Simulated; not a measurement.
Program: an electronic-structure code. Geometries: PBE0-D4/def2-TZVP. ΔE: electronic, gas phase. CCSD(T)/CBS adds triple-zeta CCSD(T) − MP2 to the extrapolated MP2 energy (def2 sets, frozen cores). This one scheme is used for every species. Functionals use def2-TZVPP. Each species was taken in one conformer, which may not be the lowest.

Reaction (ligand exchange at a B–C bond): `BCBN` + CH₃NH₂ → `CNBN` + `BC`

| species | r2SCANh energy (Eh) |
| --- | --- |
| `BCBN` | -146.75281 |
| CH₃NH₂ | -95.83146 |
| `CNBN` | -176.70467 |
| `BC` | -65.91117 |

Work out ΔE.

ΔE = (-176.70467) + (-65.91117) − (-146.75281) − (-95.83146) = -0.03157 Eh = -0.86 eV. CCSD(T)/CBS gives -0.83 eV.

What do rigid-rotor, harmonic-oscillator terms from PBE0-D4/def2-TZVP frequencies (298.15 K, 1 bar) make of the CCSD(T)/CBS value? (An estimate is asked.)

The program gave: ΔZPE = -0.04 eV, ΔH = -0.86 eV, ΔS = -4 J/(mol·K), ΔG = -0.85 eV. Modes under 50 cm⁻¹ make the entropy rough.

Largest T1 diagnostic among the species: 0.012.

Leaving LDA and LC-ωPBE aside and taking each functional with its dispersion term where it has one, the values, not all of them listed here, spread over 0.13 eV, from BHLYP-D4 to revPBE-D4. LDA lies −0.07 eV from PBE without D4. In def2-TZVPP, CCSD(T) changes the Hartree–Fock value by +0.14 eV (the triples alone add +0.02 eV) and MP2 changes it by +0.12 eV.

Wall times of runs on species here (7 to 11 atoms): revPBE-D4/def2-TZVPP single point (4 runs), 0.85 to 2.8 s each; BHLYP-D4/def2-TZVPP single point (4 runs), 1.2 to 3.4 s each; PBE0-D4/def2-TZVP relaxation (4 runs), 4.4 to 85 s each; PBE0-D4/def2-TZVP vibrational analysis (4 runs), 25 s to 2.6 min each. They ran on 2 threads of Arm Neoverse V1 (where recorded). Some hosts were shared with other jobs. The program was a development build.
